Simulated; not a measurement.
Someone proposes this structure and relaxes it. O2Zr, start arrangement: linear chain, atoms in the order O-Zr-O.

```xyz
3

O      0.0000     0.0000    -2.5105
Zr     0.0000     0.0000     0.0000
O      0.0000     0.0000     2.5105
```
Charge 0, spin multiplicity 1.

Method: PBE-D3(BJ)/def2-TZVP with def2 ECPs, restricted.

After 7 energy evaluations the energy has fallen by 610.6 kJ/mol and the network of the start is kept, and the end is a linear chain O–Zr–O. The end point (D∞h): saddle of order 2, 363i, 363i cm⁻¹. The lowest imaginary mode moves mainly O1, O3. The symmetry of the start probably held the run here.
Followed downhill from there, the structure relaxes by a further 237.4 kJ/mol and now the bonds are those of the previous point: a bent chain O–Zr–O (now against before: O–Zr 1.78 against 1.87 Å; sorted bond angles differing by up to 73°). The end point (C2v): minimum.

Final geometry:
```xyz
3

O      0.0000     0.4648    -1.4290
Zr     0.0000    -0.5998     0.0000
O      0.0000     0.4648     1.4290
```

Spin–orbit coupling is left out, which matters for heavy atoms. The multiplicity was held at 1; other spin states were not compared, and one may lie lower. Bonds are judged by distance (1.2 times the sum of covalent radii, 1.32 for bridging hydrogen, 1.5 where pieces are held stiffly; atoms across a flat four-ring of two O, N, S or halogen bridges, and doubly bridged s-block atoms, are not joined).
